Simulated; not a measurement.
Task: Coulomb parameter of the 6d shell of neutral hassium in the model configuration [Rn] 5f14 6d6.5 7s1.5, as a second difference U = [E(n + 0.5) + E(n - 0.5) - 2 E(n)] / (0.5)^2 with all orbitals relaxed. "Bare": the charge of the atom changes with n. "Screened": the 7s shell takes up the change at fixed total charge, which measures U(6d,6d) + U(7s,7s) - 2 U(6d,7s). Method: Dirac Kohn-Sham, PBE, spin-unpolarised, spherical densities, point nucleus; open shells are shared between the two j in proportion to 2j + 1; computed with a radial shooting solver on a logarithmic mesh with Libxc functionals. Estimate both.

Result: U(bare) = 7.886 eV, U(screened by 7s) = 0.302 eV. The step up makes a negative ion, whose loosely bound charge lowers the bare value.

Run times: 5 timed runs behind this took 0.18 to 0.33 s of wall time each (median 0.19 s), on one thread (processor not recorded).
